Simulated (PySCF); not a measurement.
# Identify the compound

Molecular formula: C5H13NSi. Simulated spectra:

1H NMR (400 MHz, computed): δ 5.23 (m, 1H), 2.86 (s, 3H), 2.20 (m, 1H), 1.72 (m, 2H), 1.08 (d, 3H), 1.02 (m, 2H), 0.34 (br s, 1H).

13C{1H} NMR (computed): δ 33.2 (CH3), 29.9 (CH2, 2C), 29.4 (CH3), 24.7 (CH).

PySCF 2.14.0 with density-fitted response routines calculation with geometry: GFN2-xTB and PBE0/pcSseg-1 with gauge-including orbitals; one conformer, no solvent, non-relativistic Hamiltonian, rapidly exchanging positions averaged.

Chemical shifts δ = σref − σ; 1H (σ = 31.72 ppm), 13C (σ = 186.93 ppm) vs TMS, all at this level.

What is the structure?

Results:


1. Rings plus π bonds: 1 (1 ring in the answer).
2. 4 carbon signals for 5 carbons: some carbons are equivalent by symmetry or fast rotation.
3. Carbon types of the structure: 1 × CH, 2 × CH2, 2 × CH3, leaving 2 H on heteroatoms.
4. δC 33.2: methyl carbon bonded to N; pulled downfield by the heteroatom.
5. δC 29.4: methyl carbon; a saturated carbon with 1 carbon neighbour and no heteroatom attached.
6. δC 24.7: sp3 CH in a ring; aliphatic region, no heteroatom directly attached.
7. δH 2.86: hydrogen on a methyl carbon bonded to N; its carbon carries N, which withdraws density.
8. δH 1.72, 1.02: hydrogen on an sp3 CH2 bonded to Si.
9. δH 1.08: hydrogen on a methyl carbon; far from electronegative atoms and π systems.
10. δH 0.34: hydrogen on a nitrogen bonded to C, Si; exchangeable, gas-phase position.

Structure: `InChI=1S/C5H13NSi/c1-5-3-7(4-5)6-2/h5-7H,3-4H2,1-2H3/t5-,7-`.

The data come from this structure; uniqueness wasn't tested.

The OH or NH signal is concentration- and solvent-dependent in practice; the value given is the gas-phase one. Shifts are as computed. Against solution values, carbons near 30 ppm lie about +3 ppm off and those near 130 ppm about +5 ppm. Of 1211 compounds with measured shifts, 218 miss one by over three times the rms of a fit or turn the order of signals round; such compounds aren't used in these exercises. Multiplicities follow the n + 1 count of equivalent neighbours, as no J values were calculated; m marks all less simple cases, F and P coupling included.

The PBE0/pcSseg-1 NMR shielding run behind this (20 atoms in its input) needed 1.7 min on one thread of Intel Xeon at 2.5 GHz, with a peak memory of 0.84 GiB. The host was shared with other jobs, which can slow a run.
